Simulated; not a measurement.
`BN(C)C` + `[AlH2][SH]` → `B[S][AlH2]` + `CNC` at 400 K and 1 bar (ligand exchange at a B–N bond).

Gas-phase electronic energies from the program, PBE0-D4/def2-TZVP geometries. CCSD(T)/CBS is the MP2 limit (def2-TZVPP, def2-QZVPP) plus CCSD(T) − MP2 in def2-TZVPP, frozen cores. This one scheme is used for every species.

| species | CCSD(T)/CBS energy (Eh) | H − E (kJ/mol) | S (J/(mol·K)) |
| --- | --- | --- | --- |
| `BN(C)C` | -160.43703 | 301.8 | 317.9 |
| `[AlH2][SH]` | -641.61836 | 79.4 | 287.5 |
| `B[S][AlH2]` | -667.02114 | 121.1 | 331.1 |
| `CNC` | -135.00321 | 264.6 | 293.2 |

H − E and S are ideal-gas, rigid-rotor, harmonic terms from PBE0-D4/def2-TZVP. 1 Eh = 2625.50 kJ/mol, R = 8.31446 J/(mol·K).

Problem. By hand: ΔE, ΔH, ΔS and ΔG.

Solution. ΔE = (-667.02114) + (-135.00321) − (-160.43703) − (-641.61836) = 0.03104 Eh = 81.5 kJ/mol. Δ(H − E) = 121.1 + 264.6 − 301.8 − 79.4 = 4.5, so ΔH = 86.0 kJ/mol. ΔS = 331.1 + 293.2 − 317.9 − 287.5 = 18.9 J/(mol·K). ΔG = 86.0 − 400 × (18.9)/1000 = 78.4 kJ/mol.

Problem. By hand: the equilibrium constant, and the temperature at which ΔG would vanish if ΔH and ΔS stayed fixed.

Solution. log₁₀ K = −ΔG/(RT ln 10) = -10.2. ΔG = 0 at ΔH/ΔS = 4550 K, far beyond where these terms or the molecules hold.

ΔH outweighs TΔS. A doubt of 5 kJ/mol in ΔE shifts log₁₀ K by 0.7 here. These are equilibria of isolated gas molecules and say nothing of rates. Largest T1 diagnostic: 0.014 (customary marks: 0.02 for closed shells, 0.045 for open ones).

Wall-clock times of runs on species here (5 to 12 atoms): PBE0-D4/def2-TZVPP single point (4 runs), 1.6 to 6 s each; PBE0-D4/def2-TZVP relaxation (4 runs), 9 to 36 s each; CCSD(T)/def2-TZVPP single point (4 runs), 5.5 s to 3.8 min each; PBE0-D4/def2-TZVP vibrational analysis (4 runs), 32 s to 5 min each. They ran on 2 threads of Arm Neoverse V1 (where recorded). Some hosts were shared, and the program was a development build.
